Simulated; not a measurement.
Tb IV, configuration [Kr] 4d10 4f8 5s1.5 5p6 5d0.5 (fractional occupations, a model configuration). Method: scalar-relativistic Kohn-Sham, r2SCAN, spin-unpolarised, spherical densities, finite nucleus; meta-GGA in the generalised Kohn-Sham scheme; Fermi nuclear charge, rms radius 5.06 fm; computed with a radial shooting solver on a logarithmic mesh with Libxc functionals.

X-ray form factor f0, the Fourier transform of the density (f0(0) = 62):

sin(theta)/lambda (1/angstrom),f0 (electrons)
0.05,61.351
0.1,59.522
0.15,56.816
0.2,53.610
0.25,50.241
0.3,46.952
0.4,41.079
0.5,36.248
0.6,32.227
0.8,25.862
1,21.340
1.25,17.739
1.5,15.427
2,11.853

Cost: the run behind this took 0.11 s (wall time) on one thread (processor not recorded).
